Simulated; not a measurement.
# Molecular dynamics of F3H3HfOSi

Input file:

```yaml
crystal:
  periodic: [false, false, false]
  atoms:
    - { symbol: Hf, position_ang: [-0.029764, -0.021777, -0.182184] }
    - { symbol: O, position_ang: [-0.769198, -0.238779, 1.599974] }
    - { symbol: Si, position_ang: [-1.41666, -0.425508, 3.144647] }
    - { symbol: H, position_ang: [-2.666279, -1.25577, 3.06044] }
    - { symbol: H, position_ang: [-0.409879, -1.110567, 4.02522] }
    - { symbol: H, position_ang: [-1.743846, 0.926563, 3.712943] }
    - { symbol: F, position_ang: [1.885554, 0.098336, -0.065489] }
    - { symbol: F, position_ang: [-0.733275, 1.584138, -0.970893] }
    - { symbol: F, position_ang: [-0.517753, -1.537335, -1.259558] }
basis:
  gaussian: { orbitals: def2-SVP }
hamiltonian:
  xc: pbe
md:
  timestep: 0.5
  n_steps: 250
  ensemble: nvt_nose_hoover
  temperature: 300.0
  initial_velocities: maxwell_boltzmann
  seed: 497700
```

Run as:

```bash
$ dft run input.yaml --threads 4 --pin off --max-ram 5120MiB --backend cpu --events-out ev --progress --plain --runs-dir out
```

It starts from a relaxed structure.

Output, in part (one step line in 5, the closing report, with atoms numbered from 0):

```
md step     0: t =     0.00 fs  T =   300.0 K  F+E_penalty+E_count = -19416.73753169 eV  E_kin = 0.271446 eV  conserved = -19416.46608569 eV  (28 SCF iters)
md step     5: t =     2.50 fs  T =   262.2 K  F+E_penalty+E_count = -19416.70317633 eV  E_kin = 0.237238 eV  conserved = -19416.46594171 eV  (30 SCF iters)
md step    10: t =     5.00 fs  T =   195.4 K  F+E_penalty+E_count = -19416.64257601 eV  E_kin = 0.176770 eV  conserved = -19416.46584573 eV  (31 SCF iters)
md step    15: t =     7.50 fs  T =   138.1 K  F+E_penalty+E_count = -19416.59072262 eV  E_kin = 0.124949 eV  conserved = -19416.46590299 eV  (31 SCF iters)
md step    20: t =    10.00 fs  T =    81.0 K  F+E_penalty+E_count = -19416.53878528 eV  E_kin = 0.073252 eV  conserved = -19416.46578675 eV  (31 SCF iters)
md step    25: t =    12.50 fs  T =    67.0 K  F+E_penalty+E_count = -19416.52595226 eV  E_kin = 0.060613 eV  conserved = -19416.46572654 eV  (31 SCF iters)
md step    30: t =    15.00 fs  T =   112.3 K  F+E_penalty+E_count = -19416.56685830 eV  E_kin = 0.101577 eV  conserved = -19416.46592139 eV  (31 SCF iters)
md step    35: t =    17.50 fs  T =   153.8 K  F+E_penalty+E_count = -19416.60390246 eV  E_kin = 0.139145 eV  conserved = -19416.46587898 eV  (31 SCF iters)
md step    40: t =    20.00 fs  T =   196.8 K  F+E_penalty+E_count = -19416.64211804 eV  E_kin = 0.178107 eV  conserved = -19416.46585505 eV  (30 SCF iters)
md step    45: t =    22.50 fs  T =   246.7 K  F+E_penalty+E_count = -19416.68638321 eV  E_kin = 0.223244 eV  conserved = -19416.46599801 eV  (30 SCF iters)
md step    50: t =    25.00 fs  T =   254.8 K  F+E_penalty+E_count = -19416.69244888 eV  E_kin = 0.230547 eV  conserved = -19416.46598380 eV  (30 SCF iters)
md step    55: t =    27.50 fs  T =   225.7 K  F+E_penalty+E_count = -19416.66478018 eV  E_kin = 0.204194 eV  conserved = -19416.46587026 eV  (30 SCF iters)
md step    60: t =    30.00 fs  T =   191.4 K  F+E_penalty+E_count = -19416.63278055 eV  E_kin = 0.173197 eV  conserved = -19416.46598312 eV  (30 SCF iters)
md step    65: t =    32.50 fs  T =   124.3 K  F+E_penalty+E_count = -19416.57102900 eV  E_kin = 0.112489 eV  conserved = -19416.46585984 eV  (30 SCF iters)
md step    70: t =    35.00 fs  T =    66.3 K  F+E_penalty+E_count = -19416.51775602 eV  E_kin = 0.059945 eV  conserved = -19416.46571912 eV  (31 SCF iters)
md step    75: t =    37.50 fs  T =    69.3 K  F+E_penalty+E_count = -19416.52013743 eV  E_kin = 0.062697 eV  conserved = -19416.46581425 eV  (31 SCF iters)
md step    80: t =    40.00 fs  T =   104.5 K  F+E_penalty+E_count = -19416.55135341 eV  E_kin = 0.094581 eV  conserved = -19416.46586562 eV  (31 SCF iters)
md step    85: t =    42.50 fs  T =   155.9 K  F+E_penalty+E_count = -19416.59662449 eV  E_kin = 0.141085 eV  conserved = -19416.46579864 eV  (31 SCF iters)
md step    90: t =    45.00 fs  T =   231.8 K  F+E_penalty+E_count = -19416.66356460 eV  E_kin = 0.209703 eV  conserved = -19416.46601360 eV  (31 SCF iters)
md step    95: t =    47.50 fs  T =   260.2 K  F+E_penalty+E_count = -19416.68671695 eV  E_kin = 0.235405 eV  conserved = -19416.46600559 eV  (31 SCF iters)
md step   100: t =    50.00 fs  T =   234.1 K  F+E_penalty+E_count = -19416.66043530 eV  E_kin = 0.211832 eV  conserved = -19416.46587427 eV  (31 SCF iters)
md step   105: t =    52.50 fs  T =   197.4 K  F+E_penalty+E_count = -19416.62498407 eV  E_kin = 0.178645 eV  conserved = -19416.46591935 eV  (30 SCF iters)
md step   110: t =    55.00 fs  T =   139.5 K  F+E_penalty+E_count = -19416.57060075 eV  E_kin = 0.126183 eV  conserved = -19416.46590746 eV  (31 SCF iters)
md step   115: t =    57.50 fs  T =    73.6 K  F+E_penalty+E_count = -19416.50954796 eV  E_kin = 0.066565 eV  conserved = -19416.46570300 eV  (29 SCF iters)
md step   120: t =    60.00 fs  T =    64.1 K  F+E_penalty+E_count = -19416.50029817 eV  E_kin = 0.058027 eV  conserved = -19416.46581324 eV  (31 SCF iters)
md step   125: t =    62.50 fs  T =    83.9 K  F+E_penalty+E_count = -19416.51717196 eV  E_kin = 0.075902 eV  conserved = -19416.46582778 eV  (31 SCF iters)
md step   130: t =    65.00 fs  T =   121.9 K  F+E_penalty+E_count = -19416.55002250 eV  E_kin = 0.110293 eV  conserved = -19416.46576394 eV  (31 SCF iters)
md step   135: t =    67.50 fs  T =   195.2 K  F+E_penalty+E_count = -19416.61406802 eV  E_kin = 0.176638 eV  conserved = -19416.46589538 eV  (31 SCF iters)
md step   140: t =    70.00 fs  T =   255.9 K  F+E_penalty+E_count = -19416.66541528 eV  E_kin = 0.231544 eV  conserved = -19416.46600630 eV  (31 SCF iters)
md step   145: t =    72.50 fs  T =   266.4 K  F+E_penalty+E_count = -19416.67048835 eV  E_kin = 0.241047 eV  conserved = -19416.46586516 eV  (30 SCF iters)
md step   150: t =    75.00 fs  T =   262.0 K  F+E_penalty+E_count = -19416.66223876 eV  E_kin = 0.237069 eV  conserved = -19416.46595797 eV  (30 SCF iters)
md step   155: t =    77.50 fs  T =   218.0 K  F+E_penalty+E_count = -19416.61828202 eV  E_kin = 0.197216 eV  conserved = -19416.46592935 eV  (31 SCF iters)
md step   160: t =    80.00 fs  T =   144.0 K  F+E_penalty+E_count = -19416.54808604 eV  E_kin = 0.130282 eV  conserved = -19416.46573209 eV  (31 SCF iters)
md step   165: t =    82.50 fs  T =   109.6 K  F+E_penalty+E_count = -19416.51488512 eV  E_kin = 0.099207 eV  conserved = -19416.46575837 eV  (31 SCF iters)
md step   170: t =    85.00 fs  T =   110.5 K  F+E_penalty+E_count = -19416.51375354 eV  E_kin = 0.099975 eV  conserved = -19416.46585966 eV  (31 SCF iters)
md step   175: t =    87.50 fs  T =   119.9 K  F+E_penalty+E_count = -19416.51998803 eV  E_kin = 0.108520 eV  conserved = -19416.46569614 eV  (31 SCF iters)
md step   180: t =    90.00 fs  T =   184.0 K  F+E_penalty+E_count = -19416.57521808 eV  E_kin = 0.166504 eV  conserved = -19416.46582053 eV  (31 SCF iters)
md step   185: t =    92.50 fs  T =   261.9 K  F+E_penalty+E_count = -19416.64137398 eV  E_kin = 0.237010 eV  conserved = -19416.46596183 eV  (30 SCF iters)
md step   190: t =    95.00 fs  T =   296.9 K  F+E_penalty+E_count = -19416.66728913 eV  E_kin = 0.268635 eV  conserved = -19416.46586504 eV  (30 SCF iters)
md step   195: t =    97.50 fs  T =   312.6 K  F+E_penalty+E_count = -19416.67552770 eV  E_kin = 0.282858 eV  conserved = -19416.46590869 eV  (31 SCF iters)
md step   200: t =   100.00 fs  T =   292.7 K  F+E_penalty+E_count = -19416.65158470 eV  E_kin = 0.264796 eV  conserved = -19416.46601011 eV  (31 SCF iters)
md step   205: t =   102.50 fs  T =   209.0 K  F+E_penalty+E_count = -19416.57074377 eV  E_kin = 0.189073 eV  conserved = -19416.46577819 eV  (31 SCF iters)
md step   210: t =   105.00 fs  T =   138.9 K  F+E_penalty+E_count = -19416.50398029 eV  E_kin = 0.125639 eV  conserved = -19416.46570614 eV  (31 SCF iters)
md step   215: t =   107.50 fs  T =   116.0 K  F+E_penalty+E_count = -19416.48088274 eV  E_kin = 0.104918 eV  conserved = -19416.46576811 eV  (31 SCF iters)
md step   220: t =   110.00 fs  T =   123.9 K  F+E_penalty+E_count = -19416.48566795 eV  E_kin = 0.112099 eV  conserved = -19416.46567257 eV  (31 SCF iters)
md step   225: t =   112.50 fs  T =   188.8 K  F+E_penalty+E_count = -19416.54145030 eV  E_kin = 0.170823 eV  conserved = -19416.46575798 eV  (31 SCF iters)
md step   230: t =   115.00 fs  T =   276.1 K  F+E_penalty+E_count = -19416.61603044 eV  E_kin = 0.249844 eV  conserved = -19416.46596422 eV  (30 SCF iters)
md step   235: t =   117.50 fs  T =   312.4 K  F+E_penalty+E_count = -19416.64290786 eV  E_kin = 0.282624 eV  conserved = -19416.46586679 eV  (30 SCF iters)
md step   240: t =   120.00 fs  T =   319.0 K  F+E_penalty+E_count = -19416.64295096 eV  E_kin = 0.288630 eV  conserved = -19416.46583924 eV  (30 SCF iters)
md step   245: t =   122.50 fs  T =   300.8 K  F+E_penalty+E_count = -19416.62088736 eV  E_kin = 0.272164 eV  conserved = -19416.46593864 eV  (30 SCF iters)
md step   250: t =   125.00 fs  T =   229.5 K  F+E_penalty+E_count = -19416.55152972 eV  E_kin = 0.207689 eV  conserved = -19416.46574223 eV  (29 SCF iters)
Total energy: -19416.55160291 eV, -713.5451103956 hartree
Atom 0 at    -0.043356     0.016085    -0.178090 Å, force     0.399875    -0.984546    -0.546955 eV/Å
Atom 1 at    -0.786956    -0.111061     1.595501 Å, force    -0.945316     0.267240     1.038729 eV/Å
Atom 2 at    -1.383054    -0.584516     3.139510 Å, force     1.248977    -0.096378     0.014031 eV/Å
Atom 3 at    -2.863120    -0.681758     3.368014 Å, force    -0.078862     0.288766    -0.379972 eV/Å
Atom 4 at    -0.826183    -1.975729     3.252944 Å, force    -0.084866    -0.054973     0.219202 eV/Å
Atom 5 at    -0.753287     0.291873     4.246660 Å, force    -0.340892    -0.246563    -0.589554 eV/Å
Atom 6 at     1.876711     0.098053    -0.011765 Å, force    -0.217199    -0.019421    -0.013932 eV/Å
Atom 7 at    -0.612888     1.505374    -1.242217 Å, force    -0.191757     0.239885     0.000323 eV/Å
Atom 8 at    -0.556351    -1.637362    -1.072722 Å, force     0.210040     0.605989     0.258129 eV/Å
Dipole moment:    -0.250580     0.056030     0.389784 e Å
```

All steps were run. The conserved energy stayed within 0.047 meV per atom of its start (net change 0.038 meV per atom), so the integration is sound. The mean temperature of the second half is 29 % below the set value. A run of 0.12 ps of so small a system gives no equilibrium averages.

The same pairs are bonded in the first frame and the last. Pairs count as bonded within 1.25 times the sum of covalent radii (0.12 Å more for H–H).

Last frame:

```xyz
9
Properties=species:S:1:pos:R:3
Hf -0.043 0.016 -0.178
O -0.787 -0.111 1.595
Si -1.383 -0.585 3.139
H -2.863 -0.682 3.368
H -0.826 -1.976 3.253
H -0.753 0.292 4.247
F 1.877 0.098 -0.012
F -0.613 1.505 -1.242
F -0.556 -1.637 -1.073
```

Time of the run: 4.9 min on 4 threads of Arm Neoverse V2, on a shared host, peak memory 0.18 GiB.
